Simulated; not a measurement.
The numbers below are computed, except where a source is named.
Tb6+, 59 electrons, occupied as [Xe] 4f4 6p1 (not the ground configuration).

Level of theory: scalar-relativistic Kohn-Sham, LDA (Slater exchange, Perdew-Wang correlation), spin-polarised, spherical densities, finite nucleus; open shells are filled with parallel spins first (spin-orbit coupling, left out, can overturn this in heavy ions); Fermi nuclear charge, rms radius 5.06 fm (a radial shooting solver on a logarithmic mesh with Libxc functionals).

Energy parts (Ry):
part                       energy
total                 -23378.5161
kinetic                25156.1322
electron-nucleus      -56638.5970
Hartree                 8590.5879
exchange-correlation    -486.6393

Orbitals (lengths in bohr, moments of r in powers of bohr; r(max) is where P^2 peaks; r(90%) holds 90 % of the orbital's charge):
orbital,occ.,eigenvalue (Ry),<r>,r(90%),r(max)
1s up,1,-3816.178,0.02152,0.0390,0.01366
1s down,1,-3816.176,0.02152,0.0390,0.01366
2s up,1,-640.2737,0.09159,0.142,0.07758
2s down,1,-640.2656,0.09158,0.142,0.07758
2p up,3,-570.2203,0.08093,0.132,0.06282
2p down,3,-570.2136,0.08093,0.132,0.06282
3s up,1,-149.4497,0.2398,0.352,0.2201
3s down,1,-149.2894,0.2396,0.351,0.2200
3p up,3,-127.8409,0.2384,0.357,0.2161
3p down,3,-127.6818,0.2383,0.356,0.2160
3d up,5,-99.56505,0.2168,0.338,0.1765
3d down,5,-99.44031,0.2166,0.337,0.1764
4s up,1,-36.79855,0.5360,0.768,0.5026
4s down,1,-36.47574,0.5363,0.769,0.5026
4p up,3,-29.57929,0.5649,0.819,0.5236
4p down,3,-29.26350,0.5654,0.820,0.5236
4d up,5,-19.65092,0.6040,0.901,0.5397
4d down,5,-19.34486,0.6052,0.904,0.5398
5s up,1,-10.31850,1.181,1.67,1.102
5s down,1,-10.18078,1.188,1.68,1.108
4f up,4,-8.68711,0.6852,1.10,0.5188
4f down,0,-8.39420,0.6920,1.11,0.5202
5p up,3,-8.21384,1.310,1.87,1.210
5p down,3,-8.10117,1.318,1.88,1.217
6p up,1,-3.65031,2.658,3.70,2.586
6p down,0,-3.53507,2.673,3.73,2.590

The highest occupied level is 6p up at -49.665 eV. The configuration is held as typed, so some empty levels lie below it. Summed over all electrons, <r^2> = 33.03 bohr^2, which gives a Langevin (diamagnetic) susceptibility term of -26.2 x 10^-6 cm^3/mol. Spin moment in Bohr magnetons: 5. The spin density at the nucleus is -1.21 e/bohr^3 (1s -0.18, 2s -1.22, 3s -12.41, 4s 3.58, 5s 9.01). The electron density at the nucleus is 7.176e+05 e/bohr^3 (large components only). The density falls to 0.001 e/bohr^3 at r = 3.76 bohr.

Run time: the run behind this took 0.18 s (wall time) on one thread (processor not recorded).
